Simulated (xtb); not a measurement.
xtb input (GFN2-xTB):

```bash
xtb mol.xyz --gfn 2 --sp --chrg 0 --uhf 1
```
mol.xyz:
```
6

Si    -1.53619033     0.29221664    -0.40696884
As     0.71875004    -0.13014525     0.20687279
H     -1.78935326     1.75630085    -0.29774002
H     -2.42810929    -0.40119054     0.56423249
H      1.29611773     0.41542681    -1.09383569
H      0.70925816    -1.56677673    -0.30189512
```

Output:

```
-----------------------------------------------------------
     |                   =====================                   |
     |                           x T B                           |
     |                   =====================                   |
     |                         S. Grimme                         |
     |          Mulliken Center for Theoretical Chemistry        |
     |                    University of Bonn                     |
      -----------------------------------------------------------

   xtb is free software: you can redistribute it and/or modify it under
   the terms of the GNU Lesser General Public License as published by
   the Free Software Foundation, either version 3 of the License, or
   (at your option) any later version.

   xtb is distributed in the hope that it will be useful,
   but WITHOUT ANY WARRANTY; without even the implied warranty of
   MERCHANTABILITY or FITNESS FOR A PARTICULAR PURPOSE.  See the
   GNU Lesser General Public License for more details.

   Cite this work as:
   * C. Bannwarth, E. Caldeweyher, S. Ehlert, A. Hansen, P. Pracht,
     J. Seibert, S. Spicher, S. Grimme, WIREs Comput. Mol. Sci., 2020, 11,
     e01493. DOI: 10.1002/wcms.1493

   for GFN2-xTB:
   * C. Bannwarth, S. Ehlert and S. Grimme., J. Chem. Theory Comput., 2019,
     15, 1652-1671. DOI: 10.1021/acs.jctc.8b01176
   for GFN1-xTB:
   * S. Grimme, C. Bannwarth, P. Shushkov, J. Chem. Theory Comput., 2017,
     13, 1989-2009. DOI: 10.1021/acs.jctc.7b00118
   for GFN0-xTB:
   * P. Pracht, E. Caldeweyher, S. Ehlert, S. Grimme, ChemRxiv, 2019, preprint.
     DOI: 10.26434/chemrxiv.8326202.v1
   for GFN-FF:
   * S. Spicher and S. Grimme, Angew. Chem. Int. Ed., 2020, 59, 15665-15673.
     DOI: 10.1002/anie.202004239

   for ALPB and GBSA implicit solvation:
   * S. Ehlert, M. Stahn, S. Spicher, S. Grimme, J. Chem. Theory Comput.,
     2021, 17, 4250-4261. DOI: 10.1021/acs.jctc.1c00471

   for ddCOSMO and CPCM-X implicit solvation:
   * M. Stahn, S. Ehlert, S. Grimme, J. Phys. Chem. A,
     2023, XX, XXXX-XXXX. DOI: 10.1021/acs.jpca.3c04382

   for DFT-D4:
   * E. Caldeweyher, C. Bannwarth and S. Grimme, J. Chem. Phys., 2017,
     147, 034112. DOI: 10.1063/1.4993215
   * E. Caldeweyher, S. Ehlert, A. Hansen, H. Neugebauer, S. Spicher,
     C. Bannwarth and S. Grimme, J. Chem. Phys., 2019, 150, 154122.
     DOI: 10.1063/1.5090222
   * E. Caldeweyher, J.-M. Mewes, S. Ehlert and S. Grimme, Phys. Chem. Chem. Phys.
     2020, 22, 8499-8512. DOI: 10.1039/D0CP00502A

   for sTDA-xTB:
   * S. Grimme and C. Bannwarth, J. Chem. Phys., 2016, 145, 054103.
     DOI: 10.1063/1.4959605

   in the mass-spec context:
   * V. Asgeirsson, C. Bauer and S. Grimme, Chem. Sci., 2017, 8, 4879.
[...]
      -------------------------------------------------------------
                  HL-Gap            0.1090131 Eh            2.9664 eV
             Fermi-level           -0.2867702 Eh           -7.8034 eV

 SCC (total)                   0 d,  0 h,  0 min,  0.006 sec
 SCC setup                      ...        0 min,  0.000 sec (  3.361%)
 Dispersion                     ...        0 min,  0.000 sec (  0.890%)
 classical contributions        ...        0 min,  0.000 sec (  0.544%)
 integral evaluation            ...        0 min,  0.001 sec ( 17.327%)
 iterations                     ...        0 min,  0.003 sec ( 54.862%)
 molecular gradient             ...        0 min,  0.001 sec ( 19.232%)
 printout                       ...        0 min,  0.000 sec (  3.438%)

         :::::::::::::::::::::::::::::::::::::::::::::::::::::
         ::                     SUMMARY                     ::
         :::::::::::::::::::::::::::::::::::::::::::::::::::::
         :: total energy              -6.076408233078 Eh    ::
         :: gradient norm              0.017462223671 Eh/a0 ::
         :: HOMO-LUMO gap              2.966397258851 eV    ::
         ::.................................................::
         :: SCC energy                -6.103402091450 Eh    ::
         :: -> isotropic ES            0.007515209252 Eh    ::
         :: -> anisotropic ES         -0.000452966785 Eh    ::
         :: -> anisotropic XC          0.003122790108 Eh    ::
         :: -> dispersion             -0.003444119685 Eh    ::
         :: repulsion energy           0.026993858372 Eh    ::
         :: add. restraining           0.000000000000 Eh    ::
         :: total charge              -0.000000000000 e     ::
         :::::::::::::::::::::::::::::::::::::::::::::::::::::

           -------------------------------------------------
          |                Property Printout                |
           -------------------------------------------------

    * Orbital Energies and Occupations

         #    Occupation            Energy/Eh            Energy/eV
      -------------------------------------------------------------
         1        2.0000           -0.6797179             -18.4961
         2        2.0000           -0.5700060             -15.5107
         3        2.0000           -0.4392462             -11.9525
         4        2.0000           -0.4223440             -11.4926
         5        2.0000           -0.4098349             -11.1522
         6        2.0000           -0.3696947             -10.0599
         7        1.0000           -0.2954664              -8.0401 (HOMO)
         8                         -0.1864533              -5.0737 (LUMO)
         9                         -0.1758606              -4.7854
        10                         -0.1604646              -4.3665
        11                         -0.1325172              -3.6060
        12                         -0.0872836              -2.3751
        13                         -0.0617769              -1.6810
        14                         -0.0611212              -1.6632
Note: The following floating-point exceptions are signalling: IEEE_UNDERFLOW_FLAG IEEE_DENORMAL
normal termination of xtb
        15                          0.0148149               0.4031
        16                          0.1053757               2.8674
        17                          0.1132871               3.0827
        18                          0.2890020               7.8641
       ...                                ...                  ...
        22                          1.0728100              29.1926
      -------------------------------------------------------------
                  HL-Gap            0.1090131 Eh            2.9664 eV
             Fermi-level           -0.2867702 Eh           -7.8034 eV

     #   Z          covCN         q      C6AA      α(0)
     1  14 Si       2.738     0.343   181.805    29.611
     2  33 As       2.856    -0.027   215.073    26.878
     3   1 H        0.910    -0.101     5.597     3.701
     4   1 H        0.910    -0.101     5.597     3.701
     5   1 H        0.969    -0.057     4.266     3.228
     6   1 H        0.969    -0.057     4.266     3.228

 Mol. C6AA /au·bohr⁶  :       1352.509028
 Mol. C8AA /au·bohr⁸  :      74109.345201
 Mol. α(0) /au        :         70.346546

Wiberg/Mayer (AO) data.
largest (>0.10) Wiberg bond orders for each atom

 ---------------------------------------------------------------------------
     #   Z sym  total        # sym  WBO       # sym  WBO       # sym  WBO
 ---------------------------------------------------------------------------
     1  14 Si   2.892 --     2 As   1.118     4 H    0.870     3 H    0.870
     2  33 As   3.227 --     1 Si   1.118     5 H    0.975     6 H    0.975
     3   1 H    0.989 --     1 Si   0.870
     4   1 H    0.989 --     1 Si   0.870
     5   1 H    0.997 --     2 As   0.975
     6   1 H    0.997 --     2 As   0.975
 ---------------------------------------------------------------------------

Topologies differ in total number of bonds
Writing topology from bond orders to xtbtopo.mol

molecular dipole:
                 x           y           z       tot (Debye)
 q only:       -0.447       0.063      -0.174
   full:       -0.103      -0.013      -0.109       0.382
molecular quadrupole (traceless):
                xx          xy          yy          xz          yz          zz
 q only:        0.028       0.535      -1.058       2.082       0.184       1.030
  q+dip:       -1.170       0.525       0.419       0.043       0.069       0.751
   full:       -1.594       0.585       1.167      -0.759      -0.167       0.427

           -------------------------------------------------
          | TOTAL ENERGY               -6.076408233078 Eh   |
          | GRADIENT NORM               0.017462223671 Eh/α |
          | HOMO-LUMO GAP               2.966397258851 eV   |
           -------------------------------------------------

------------------------------------------------------------------------
------------------------------------------------------------------------
 total:
 SCF:
```
